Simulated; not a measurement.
Species: the iridium ion Ir+. Configuration: [Xe] 4f14 5d7 6s1 (the NIST ground configuration). All-electron calculation, scalar-relativistic Kohn-Sham, SCAN, spin-polarised, spherical densities, finite nucleus; open shells are filled with parallel spins first (spin-orbit coupling, left out, can overturn this in heavy ions); meta-GGA in the generalised Kohn-Sham scheme; Fermi nuclear charge, rms radius 5.4032 fm. Program: a radial shooting solver on a logarithmic mesh with Libxc functionals.

Local quantities along the radius. ELF = 1/(1 + alpha^2) is the electron localisation function; alpha = (tau - tau_W)/tau_unif compares the Pauli kinetic energy density with that of the uniform gas (summed over spins); 4 pi r^2 rho is in e/bohr; r v_xc is r times the local exchange-correlation potential of spin up (hartree bohr, multiplicative part alone); -r V(r) is the screened charge that the Kohn-Sham potential of spin up presents (atomic units). tau is taken from the large components.

r (bohr)     ELF    alpha  4 pi r^2 rho    r v_xc  -r V(r)
0.0007584  1.000  0.02200         6.049   -0.1256    76.69
0.00089    0.999  0.02253         7.729   -0.1358    76.63
0.001036   0.999  0.02321         9.721   -0.1471    76.56
0.001206   0.999  0.02409         12.18   -0.1603    76.47
0.001416   0.999  0.02530         15.37   -0.1762    76.37
0.001648   0.999  0.02677         19.06   -0.1934    76.25
0.001918   0.999  0.02864         23.51   -0.2128    76.12
0.002251   0.999  0.03118         29.09   -0.2357    75.96
0.002621   0.999  0.03430         35.31   -0.2600    75.78
0.003051   0.999  0.03835         42.47   -0.2868    75.57
0.003552   0.998  0.04367         50.52   -0.3160    75.33
0.004168   0.997  0.05121         59.81   -0.3492    75.04
0.004852   0.996  0.06103         69.17   -0.3831    74.71
0.005649   0.994  0.07469         78.64   -0.4191    74.34
0.006629   0.991  0.09540         88.13   -0.4589    73.89
0.007717   0.985   0.1245         96.00   -0.4988    73.40
0.008984   0.972   0.1683         102.0   -0.5417    72.85
0.01054    0.945   0.2402         105.6   -0.5943    72.19
0.01227    0.892   0.3482         106.1   -0.6611    71.50
0.01429    0.790   0.5156         103.9   -0.7506    70.74
0.01677    0.625   0.7751         99.77   -0.2590    69.24
0.01952    0.459    1.087         95.82   -0.6272    68.53
0.02273    0.354    1.350         94.12   -0.6951    67.39
0.02667    0.337    1.404         97.10   -0.6940    65.96
0.03105    0.406    1.209         105.5   -0.5408    64.29
0.03614    0.537   0.9288         118.3   -0.7780    62.84
0.04241    0.671   0.7007         132.7    -1.031    61.14
0.04938    0.737   0.5978         142.0    -1.077    59.16
0.05748    0.730   0.6085         142.6    -1.159    57.05
0.06746    0.630   0.7656         133.3   -0.9350    54.36
0.07853    0.465    1.072         120.2   -0.9297    51.84
0.09142    0.353    1.353         111.5    -1.098    49.31
0.1064     0.379    1.279         113.1    -1.054    46.39
0.1249     0.537   0.9294         124.0    -1.155    43.28
0.1454     0.682   0.6832         132.3    -1.530    40.49
0.1693     0.719   0.6250         127.0    -1.576    37.32
0.1986     0.606   0.8071         105.4   -0.9084    33.28
0.2312     0.372    1.300         82.00    -1.520    30.67
0.2692     0.274    1.630         70.55    -1.262    27.14
0.3159     0.425    1.163         74.84    -1.137    23.52
0.3678     0.640   0.7494         83.20    -1.808    20.92
0.4282     0.717   0.6286         82.01    -1.842    17.90
0.5024     0.667   0.7063         67.07    -1.743    14.97
0.5849     0.512   0.9763         47.83    -1.336    12.29
0.6809     0.361    1.329         32.79    -1.486    10.49
0.7991     0.346    1.376         24.08    -1.386    8.593
0.9303     0.464    1.074         19.94    -1.224    6.940
1.083      0.604   0.8103         16.72    -1.553    5.997
1.271      0.627   0.7717         12.85    -1.419    4.784
1.48       0.547   0.9093         9.116   -0.8856    3.471
1.722      0.444    1.118         6.075    -1.107    3.121
2.021      0.366    1.317         3.824    -1.121    2.717
2.353      0.330    1.424         2.396    -1.032    2.365
2.739      0.308    1.500         1.425    -1.002    2.170
3.189      0.270    1.642        0.7696    -1.017    2.092
3.742      0.195    2.031        0.3438   -0.5695    1.596
4.357      0.106    2.909        0.1316   -0.2083    1.217
5.072      0.040    4.907       0.04018   -0.1415    1.144
5.952      0.009    10.36      0.008714   -0.1152    1.116
6.929      0.001    26.04      0.001506  -0.07797    1.078
8.067      0.000    83.03     0.0001859  -0.04016    1.040

On this mesh the ELF has minima near r = 0.027, 0.091, 0.27, 0.80 bohr, which separate the shells, and maxima near 0.049 (0.74), 0.17 (0.72), 0.43 (0.72), 1.3 (0.63).

The run behind this took 0.27 s of wall time on one thread of Arm Neoverse V2. The host was shared with other jobs.
